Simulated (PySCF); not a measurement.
Field gradients from PBE0/pcSseg-1 densities (PySCF, non-relativistic) at PBE0-D3(BJ)/def2-SVP geometries, isolated species, one conformer each; χzz is the principal value of largest magnitude, with Q(35Cl) = −0.0817 b, Q(17O) = −0.0256 b, Q(14N) = 0.02044 b. With a basis this small, the couplings can be 20 % off.

Problem. These 35Cl couplings (χzz in MHz, η) are listed in rising order: (-77.97, 0.06); (-71.26, 0.11); (-43.69, 0.06); (-41.48, 0.00). Assign them to: the alkyl chlorine of `C[N](C)[GeH2][CH](Cl)Cl`; the silicon-bound chlorine of `Cl[SiH]1C[SiH2]C1`; the vinyl chlorine of `[SiH3]/C=C(\[SiH3])Cl`; the silicon-bound chlorine of `[SiH3]/C=C/[SiH2]Cl`.

Solution. -77.97 MHz, η 0.06: the alkyl chlorine of `C[N](C)[GeH2][CH](Cl)Cl`; -71.26 MHz, η 0.11: the vinyl chlorine of `[SiH3]/C=C(\[SiH3])Cl`; -43.69 MHz, η 0.06: the silicon-bound chlorine of `[SiH3]/C=C/[SiH2]Cl`; -41.48 MHz, η 0.00: the silicon-bound chlorine of `Cl[SiH]1C[SiH2]C1`.

Problem. Rank these 17O sites by the size of the quadrupole coupling, smallest first.
A. The oxygen bonded to Al and 2 C of `CCC[C@@H]1CCC[O+]1[AlH3-]`
B. The silanol oxygen of `CN([SiH3])[SiH2]O`
C. O4 (ester single-bonded oxygen) in `[CH3:1][C:2](=[O:3])[O:4][CH2:5][CH2:6][B:7]([F:8])[F:9]`

Solution. B (8.994 MHz), C (10.17 MHz), A (12.44 MHz).

Problem. Rank these 14N sites by the size of the quadrupole coupling, smallest first.
A. The nitrogen bridging silicon atoms of `CN([SiH3])[SiH2]O`
B. The cyano nitrogen of `C[Se]C#N`
C. The nitrogen bridging silicon atoms of `CO[SiH2]N[SiH3]`
D. The nitrogen bonded to 2 C and Ge of `C[N](C)[GeH2][CH](Cl)Cl`

Solution. C (3.651 MHz), A (3.860 MHz), B (4.443 MHz), D (5.838 MHz).

All sites together:

```tsv
nucleus	site	Vzz (au)	η	χzz (MHz)
35Cl	the alkyl chlorine of C[N](C)[GeH2][CH](Cl)Cl	4.061	0.06	-77.97
35Cl	the silicon-bound chlorine of Cl[SiH]1C[SiH2]C1	2.161	0.00	-41.48
35Cl	the vinyl chlorine of [SiH3]/C=C(\[SiH3])Cl	3.712	0.11	-71.26
35Cl	the silicon-bound chlorine of [SiH3]/C=C/[SiH2]Cl	2.276	0.06	-43.69
17O	O4 (ester single-bonded oxygen) in [CH3:1][C:2](=[O:3])[O:4][CH2:5][CH2:6][B:7]([F:8])[F:9]	1.690	0.37	-10.17
17O	the silanol oxygen of CN([SiH3])[SiH2]O	1.495	0.56	-8.994
17O	the oxygen bonded to Al and 2 C of CCC[C@@H]1CCC[O+]1[AlH3-]	-2.068	0.71	12.44
14N	the nitrogen bridging silicon atoms of CN([SiH3])[SiH2]O	-0.804	0.65	-3.860
14N	the nitrogen bridging silicon atoms of CO[SiH2]N[SiH3]	-0.760	0.40	-3.651
14N	the cyano nitrogen of C[Se]C#N	-0.925	0.42	-4.443
14N	the nitrogen bonded to 2 C and Ge of C[N](C)[GeH2][CH](Cl)Cl	-1.216	0.15	-5.838
```

Cost: 9 timed runs behind this (PBE0/pcSseg-1 NMR shielding; inputs of 7 to 26 atoms) needed 5.5 to 50 s of wall time each (median 15 s), on one thread of various Arm Neoverse processors (where recorded). Some hosts were shared with other jobs.
